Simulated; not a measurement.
Cl4+, configuration [Ne] 3s2 3p1.

All-electron calculation, scalar-relativistic Kohn-Sham, RPBE, spin-polarised, spherical densities, finite nucleus; open shells are filled with parallel spins first; Fermi nuclear charge, rms radius 3.3654 fm. Program: a radial shooting solver on a logarithmic mesh with Libxc functionals.

Energy parts (eV):
part                      energy
total                 -12430.909
kinetic                12490.633
electron-nucleus      -28826.874
Hartree                 4626.102
exchange-correlation    -720.769

Orbitals (lengths in bohr, moments of r in powers of bohr; r(90%) holds 90 % of the orbital's charge):
orbital,occ.,eigenvalue (eV),<r^2>,<1/r>,r(90%),<r>
1s up,1,-2818.514,0.01113,16.68,0.162,0.09093
1s down,1,-2818.274,0.01112,16.68,0.162,0.09092
2s up,1,-316.6673,0.2322,3.322,0.691,0.4422
2s down,1,-316.4534,0.2320,3.321,0.691,0.4421
2p up,3,-255.7262,0.2035,3.220,0.671,0.4045
2p down,3,-255.4023,0.2033,3.219,0.670,0.4044
3s up,1,-74.6530,2.080,1.026,1.99,1.351
3s down,1,-72.5833,2.097,1.026,2.00,1.355
3p up,1,-60.3419,2.405,0.9376,2.16,1.444
3p down,0,-58.3508,2.444,0.9339,2.19,1.454

The highest occupied level is 3p up at -60.342 eV. The density falls to 0.001 e/bohr^3 at r = 2.82 bohr.

Timing: the run behind this took 0.09 s on one thread (processor not recorded).
